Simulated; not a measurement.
CH2N, charge -1, singlet, at a GFN2-xTB geometry (a state made from the parent by changing its charge) (a gas-phase anion, which may not be bound at this level); MP2/STO-3G.

Here is a job for the program.
Input:
```yaml
crystal:
  periodic: [false, false, false]
  atoms:
    - {symbol: C, position_ang: [-0.45183681, 0.10092825, 0.01790786]}
    - {symbol: N, position_ang: [0.72065463, -0.16097496, -0.02856204]}
    - {symbol: H, position_ang: [-1.37137547, -0.66351356, 0.09251009]}
    - {symbol: H, position_ang: [-0.96218607, 1.18476876, -0.00002295]}
basis:
  gaussian:
    orbitals: STO-3G
total_charge: -1
magnetization: {spin_polarized: false}
correlation: {method: mp2}
accuracy: high
```

The log (banner, timings and long lists left out):

```
Functional definition: HF
188 factors; integrals over basis functions are off by at most 2.2e-8 eV
mean field evaluation 1: about -2500.5894 eV, gradient 3.1e1 eV
mean field evaluation 2: about -2500.6453 eV, gradient 3.1e1 eV
mean field evaluation 4: about -2503.8826 eV, gradient 3.4e0 eV
mean field evaluation 8: about -2503.9871 eV, gradient 4.8e-2 eV
mean field -2503.98711331 eV, -92.0198291508 hartree, gradient 1.7e-8 eV, S^2 0.000000; 0 other end points of the search recorded, 0 dependent functions left out
2 core orbitals not correlated
reference -2503.98711331 eV, -92.0198291508 hartree; 6, 6 occupied and 4, 4 virtual orbitals, 188 factors
second order -2.98123771 eV of doubles, -0.00000000 eV of singles
Total energy: -2506.96835102 eV, -92.1293876158 hartree
```
